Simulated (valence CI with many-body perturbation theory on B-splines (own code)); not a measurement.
Values are calculated unless marked as measured or tabulated.
**Sensitivity of CI+MBPT for Ra⁵⁷⁺**

Method: relativistic CI+MBPT: three valence electrons over a frozen Dirac-Fock core [Ar] 3d10, a basis of 6 s, 6 p, 5 d, 3 f, 1 g functions for each j, with the one-electron correlation potential Σ1 (screened to all orders), the two-electron term Σ2, the three-electron term Σ3, Breit, model QED; selected single and double excitations, second order for the rest, scaled by the run's own slope (own B-spline code, finite nucleus).

The last digits are not significant, and no measured levels were compared; by estimate large intervals hold to a few tenths of a per cent, small ones and those within an open d or f shell to about a per cent.

The reference run has the lowest level (4s^2 4p1/2) J=1/2 and an ionisation energy of 3763.65 eV. Its largest variational space holds 2738 state functions.

Levels are named by their leading jj configuration (3d3/2^4 stands for four electrons in 3d with j = 3/2), which in mixed levels can hold well under half, so a name can repeat and another be missing. Letters in brackets count levels of one name in rising energy.

Changed runs:
A. Breit term on → off
B. scale of Σ1 1 → 0.8
C. averaging of valence orbitals over low configurations on → off
D. scale of Σ1 1 → 2 (bad on purpose)

Excitation energies of the reference run in cm⁻¹, and shifts in cm⁻¹:

```csv
Level,Reference,A,B,C,D
(4s 4p1/2^2) J=1/2,1091500,-17782,+277,+12,-1388
(4s^2 4p3/2) J=3/2,2003190,+21821,-679,-2.0,+3397
(4s 4p1/2 4p3/2) J=3/2 [a],2948720,+4264,-396,+16,+1978
(4s 4p1/2 4p3/2) J=5/2,3039100,+5629,-399,+14,+1994
(4s 4p1/2 4p3/2) J=3/2 [b],3160740,+5501,-392,+10,+1961
(4s 4p1/2 4p3/2) J=1/2,3180080,+4171,-404,+9.5,+2018
(4s^2 4d3/2) J=3/2,3720770,+25259,-147,+31,+733
(4s^2 4d5/2) J=5/2,4118990,+33589,-405,+32,+2025
(4p1/2^2 4p3/2) J=3/2,4246130,-11971,-115,+18,+570
(4s 4p1/2 4d3/2) J=3/2 [a],4581590,+8147,+152,+38,-762
(4s 4p1/2 4d3/2) J=5/2,4665270,+9462,+147,+40,-738
(4s 4p1/2 4d3/2) J=1/2,4799550,+8094,+144,+47,-724
Ionisation energy (eV),3763.65,+5.88,-0.43,+0.00036,+2.16
```

Cost: 4 timed runs behind this took 21 s of wall time each, on one thread of Arm Neoverse V2. The hosts were shared with other jobs.
